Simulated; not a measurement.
The berkelium ion Bk59+, configuration [Kr] 4d2 (the NIST ground configuration). All-electron calculation, non-relativistic Kohn-Sham, PBE, spin-polarised, spherical densities, point nucleus; open shells are filled with parallel spins first (spin-orbit coupling, left out, can overturn this in heavy ions); relativity is left out, which matters for an element this heavy. Program: a radial shooting solver on a logarithmic mesh with Libxc functionals.

Normalised radial functions P(r) = r R(r), r in bohr:

| r | 3d up | 4s down | 4d down |
|---|---|---|---|
| 0.0009424 | 0.0000 | 0.1592 | 0.0000 |
| 0.001188 | 0.0001 | 0.1959 | 0.0001 |
| 0.001511 | 0.0002 | 0.2411 | 0.0001 |
| 0.001921 | 0.0004 | 0.2939 | 0.0002 |
| 0.002442 | 0.0008 | 0.3540 | 0.0005 |
| 0.003104 | 0.0015 | 0.4196 | 0.0010 |
| 0.003946 | 0.0030 | 0.4869 | 0.0020 |
| 0.004976 | 0.0059 | 0.5468 | 0.0039 |
| 0.006326 | 0.0116 | 0.5927 | 0.0077 |
| 0.008042 | 0.0225 | 0.6057 | 0.0150 |
| 0.01022 | 0.0432 | 0.5645 | 0.0287 |
| 0.013 | 0.0813 | 0.4451 | 0.0540 |
| 0.01652 | 0.1497 | 0.2281 | 0.0992 |
| 0.021 | 0.2676 | -0.0882 | 0.1766 |
| 0.02649 | 0.4534 | -0.4545 | 0.2975 |
| 0.03367 | 0.7487 | -0.8061 | 0.4858 |
| 0.0428 | 1.1694 | -0.9792 | 0.7443 |
| 0.05441 | 1.7042 | -0.8039 | 1.0477 |
| 0.06917 | 2.2795 | -0.2011 | 1.3130 |
| 0.08794 | 2.7428 | 0.6665 | 1.3848 |
| 0.1109 | 2.8981 | 1.3158 | 1.0898 |
| 0.141 | 2.6187 | 1.2239 | 0.3025 |
| 0.1792 | 1.9386 | 0.1490 | -0.8266 |
| 0.2278 | 1.1202 | -1.3381 | -1.8255 |
| 0.2896 | 0.4751 | -2.1898 | -2.1526 |
| 0.3682 | 0.1361 | -1.8850 | -1.6742 |
| 0.4643 | 0.0254 | -1.0042 | -0.8829 |
| 0.5903 | 0.0024 | -0.3078 | -0.2844 |
| 0.7504 | 0.0001 | -0.0498 | -0.0510 |
| 0.954 | 0.0000 | -0.0037 | -0.0044 |

3d up: eigenvalue -7427.0 eV, 0 radial nodes, <r> = 0.129 bohr, 90 % of the charge inside 0.198 bohr. 4s down: eigenvalue -4040.4 eV, 3 radial nodes at r = 0.0198, 0.0734, 0.184 bohr, <r> = 0.306 bohr, 90 % of the charge inside 0.431 bohr. 4d down (empty): eigenvalue -3679.3 eV, 1 radial node at r = 0.151 bohr, <r> = 0.287 bohr, 90 % of the charge inside 0.416 bohr.

Time and hardware: the run behind this took 0.14 s of wall time on one thread (processor not recorded).
